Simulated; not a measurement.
Question: The americium ion Am+, [Rn] 5f7 7s1. All-electron calculation, non-relativistic Kohn-Sham, exchange-only B88, spin-polarised, spherical densities, point nucleus. Program: a radial shooting solver on a logarithmic mesh with Libxc functionals. Every spin shell is full or empty, so the densities are truly spherical. Functionals are evaluated on that one density, not self-consistently. Rank these orbital-free kinetic functionals by their error against the exact value of the orbitals, and give that value: Thomas-Fermi, von Weizsacker, TF + vW, TF + vW/9, TF + vW/5, LC94, revAPBEK, Perdew 92, Pearson, LKT, PG1, Ernzerhof.

Answer: Exact: 27696.0 hartree. From best to worst, with 100 (|E| - |E exact|)/|E exact| (equal figures are ties): LC94 +0.04, revAPBEK +0.19, Ernzerhof -0.45, Perdew 92 -0.63, TF + vW/9 -0.64, Pearson -0.77, TF + vW/5 +2.33, Thomas-Fermi -4.35, PG1 +11.62, LKT +14.93, TF + vW +29.06, von Weizsacker -66.59.

Time and hardware: the calculation behind this needed 0.29 s of wall time on one thread (processor not recorded).
